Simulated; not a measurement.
## Molecular dynamics of CH₆ClNOSi

Input:

```yaml
crystal:
  periodic: [false, false, false]
  atoms:
    - { symbol: "N", position_ang: [-1.540644, -0.075553, -0.758989] }
    - { symbol: Si, position_ang: [0.184034, -0.034992, -1.022751] }
    - { symbol: C, position_ang: [1.134971, 0.56488, 0.519951] }
    - { symbol: O, position_ang: [0.792605, -1.025379, 1.654099] }
    - { symbol: Cl, position_ang: [0.317124, 1.926378, 1.294607] }
    - { symbol: H, position_ang: [-2.05282, 0.803086, -0.768954] }
    - { symbol: H, position_ang: [-2.067399, -0.786543, -1.260448] }
    - { symbol: H, position_ang: [0.632986, -1.417718, -1.346901] }
    - { symbol: H, position_ang: [0.646463, 0.91979, -2.089456] }
    - { symbol: H, position_ang: [1.649327, -0.343529, 1.385741] }
    - { symbol: H, position_ang: [0.368652, -0.587316, 2.413803] }
basis:
  gaussian: { orbitals: cc-pVDZ }
hamiltonian:
  xc: b3lyp
  dispersion: d4
md:
  timestep: 0.5
  n_steps: 200
  ensemble: nve
  temperature: 300.0
  initial_velocities: maxwell_boltzmann
  seed: 4596
```

Launched with:

```bash
$ dft run input.yaml --threads 2 --pin off --max-ram 3072MiB --backend cpu --events-out ev --progress --plain --runs-dir out
```

It starts at the highest image of a converged band. Of that band: Neighbouring images differ by up to 2.3 eV, so the band resolves the path poorly. A vibrational analysis at the climbing image gives one clearly imaginary mode, 1031i cm⁻¹: a first-order saddle point.

Output, in part (step lines, the closing report, with atoms numbered from 0):

```
md step     0: t =     0.00 fs  T =   300.0 K  F+E_penalty+E_count = -25070.63138019 eV  E_kin = 0.349002 eV  conserved = -25070.28237820 eV  (29 SCF iters)
[... lines left out ...]
Total energy: -25072.34771366 eV, -921.3917838294 hartree
Atom 0 at    -1.477706     0.343197    -0.902229 Å, force    -1.011713    -0.125264     0.144037 eV/Å
Atom 1 at     0.105143    -0.282975    -0.970523 Å, force     1.331173     1.964205    -0.990156 eV/Å
Atom 2 at     1.040448     0.290636     0.602923 Å, force     3.793617    -1.701844     1.073001 eV/Å
Atom 3 at     1.187016    -0.734740     1.666695 Å, force    -3.320093     0.471160    -2.782759 eV/Å
Atom 4 at     0.182847     1.899471     1.343515 Å, force     1.244504    -1.179490    -0.779369 eV/Å
Atom 5 at    -1.683670     1.252360    -0.473984 Å, force     0.285714    -0.379922    -0.232988 eV/Å
Atom 6 at    -1.942642     0.228569    -1.794190 Å, force    -0.562687     0.161083    -0.101758 eV/Å
Atom 7 at     0.142092    -1.726886    -1.318352 Å, force    -0.040832    -0.223955     0.351239 eV/Å
Atom 8 at     0.973824     0.470913    -2.015105 Å, force    -0.301725    -0.602867     0.290936 eV/Å
Atom 9 at     2.247996     0.233452     0.266765 Å, force    -2.888445     1.946078     0.725069 eV/Å
Atom 10 at     0.351653    -1.179115     1.295263 Å, force     1.470488    -0.329183     2.302747 eV/Å
Dipole moment:    -0.273908    -0.253129    -0.514495 e Å
```

The steps, from the saved trajectory:

```json
{"time (fs)": "0", "T (K)": "300", "potential energy less start (eV)": "0.000", "conserved less start (meV/atom)": "0.00"}
{"time (fs)": "3", "T (K)": "235", "potential energy less start (eV)": "0.077", "conserved less start (meV/atom)": "0.08"}
{"time (fs)": "6", "T (K)": "203", "potential energy less start (eV)": "0.113", "conserved less start (meV/atom)": "0.07"}
{"time (fs)": "9", "T (K)": "204", "potential energy less start (eV)": "0.112", "conserved less start (meV/atom)": "0.03"}
{"time (fs)": "12", "T (K)": "238", "potential energy less start (eV)": "0.074", "conserved less start (meV/atom)": "0.14"}
{"time (fs)": "15", "T (K)": "584", "potential energy less start (eV)": "-0.330", "conserved less start (meV/atom)": "0.07"}
{"time (fs)": "18", "T (K)": "1216", "potential energy less start (eV)": "-1.067", "conserved less start (meV/atom)": "-0.09"}
{"time (fs)": "21", "T (K)": "1570", "potential energy less start (eV)": "-1.479", "conserved less start (meV/atom)": "-0.11"}
{"time (fs)": "24", "T (K)": "1603", "potential energy less start (eV)": "-1.516", "conserved less start (meV/atom)": "-0.07"}
{"time (fs)": "27", "T (K)": "1710", "potential energy less start (eV)": "-1.643", "conserved less start (meV/atom)": "-0.19"}
{"time (fs)": "30", "T (K)": "1435", "potential energy less start (eV)": "-1.320", "conserved less start (meV/atom)": "-0.02"}
{"time (fs)": "33", "T (K)": "1438", "potential energy less start (eV)": "-1.328", "conserved less start (meV/atom)": "-0.37"}
{"time (fs)": "36", "T (K)": "1438", "potential energy less start (eV)": "-1.324", "conserved less start (meV/atom)": "0.00"}
{"time (fs)": "39", "T (K)": "1998", "potential energy less start (eV)": "-1.980", "conserved less start (meV/atom)": "-0.41"}
{"time (fs)": "42", "T (K)": "1833", "potential energy less start (eV)": "-1.784", "conserved less start (meV/atom)": "-0.08"}
{"time (fs)": "45", "T (K)": "1481", "potential energy less start (eV)": "-1.379", "conserved less start (meV/atom)": "-0.44"}
{"time (fs)": "48", "T (K)": "1402", "potential energy less start (eV)": "-1.288", "conserved less start (meV/atom)": "-0.50"}
{"time (fs)": "51", "T (K)": "1263", "potential energy less start (eV)": "-1.120", "conserved less start (meV/atom)": "0.04"}
{"time (fs)": "54", "T (K)": "1373", "potential energy less start (eV)": "-1.249", "conserved less start (meV/atom)": "-0.06"}
{"time (fs)": "57", "T (K)": "1506", "potential energy less start (eV)": "-1.406", "conserved less start (meV/atom)": "-0.29"}
{"time (fs)": "60", "T (K)": "1059", "potential energy less start (eV)": "-0.884", "conserved less start (meV/atom)": "-0.06"}
{"time (fs)": "63", "T (K)": "900", "potential energy less start (eV)": "-0.697", "conserved less start (meV/atom)": "0.13"}
{"time (fs)": "66", "T (K)": "1468", "potential energy less start (eV)": "-1.358", "conserved less start (meV/atom)": "0.04"}
{"time (fs)": "69", "T (K)": "2319", "potential energy less start (eV)": "-2.352", "conserved less start (meV/atom)": "-0.26"}
{"time (fs)": "72", "T (K)": "1947", "potential energy less start (eV)": "-1.920", "conserved less start (meV/atom)": "-0.38"}
{"time (fs)": "75", "T (K)": "826", "potential energy less start (eV)": "-0.609", "conserved less start (meV/atom)": "0.29"}
{"time (fs)": "78", "T (K)": "1420", "potential energy less start (eV)": "-1.306", "conserved less start (meV/atom)": "-0.22"}
{"time (fs)": "81", "T (K)": "1872", "potential energy less start (eV)": "-1.829", "conserved less start (meV/atom)": "-0.09"}
{"time (fs)": "84", "T (K)": "1668", "potential energy less start (eV)": "-1.593", "conserved less start (meV/atom)": "-0.17"}
{"time (fs)": "87", "T (K)": "1266", "potential energy less start (eV)": "-1.123", "conserved less start (meV/atom)": "0.07"}
{"time (fs)": "90", "T (K)": "1522", "potential energy less start (eV)": "-1.425", "conserved less start (meV/atom)": "-0.32"}
{"time (fs)": "93", "T (K)": "1214", "potential energy less start (eV)": "-1.061", "conserved less start (meV/atom)": "0.25"}
{"time (fs)": "96", "T (K)": "1239", "potential energy less start (eV)": "-1.094", "conserved less start (meV/atom)": "-0.09"}
{"time (fs)": "99", "T (K)": "1488", "potential energy less start (eV)": "-1.383", "conserved less start (meV/atom)": "-0.03"}
```

The run went to its last step. The conserved energy stayed within 0.62 meV per atom of its start (net change -0.15 meV per atom), so the integration is sound. The kinetic energy rose, since the run started high on the potential surface and went downhill. A run of 0.1 ps of so small a system gives no equilibrium averages. The orbitals stay closed-shell, which can raise the energy where a bond breaks towards radicals; this wasn't checked here.

Between its relaxed ends the band would form O4–H10 and break C3–H10. These pairs go: O4–H10 1.13 → 2.01 Å, C3–H10 1.36 → 1.25 Å. In the last frame they stand as before the step (other bonds may differ from the relaxed reactants and products). Also joined: C3–O4 1.98 → 1.48 Å. It ends as one piece, CH6ClNOSi. Pairs count as bonded within 1.25 times the sum of covalent radii (0.12 Å more for H–H).

Last frame:

```xyz
11
Properties=species:S:1:pos:R:3
N -1.478 0.343 -0.902
Si 0.105 -0.283 -0.971
C 1.040 0.291 0.603
O 1.187 -0.735 1.667
Cl 0.183 1.899 1.343
H -1.684 1.252 -0.474
H -1.943 0.229 -1.794
H 0.142 -1.727 -1.318
H 0.974 0.471 -2.015
H 2.248 0.234 0.267
H 0.352 -1.179 1.295
```

Run time: 5.9 min on 2 threads of Intel(R) Xeon(R) 6975P-C (Granite Rapids), with other jobs on the host, peak memory 0.27 GiB.
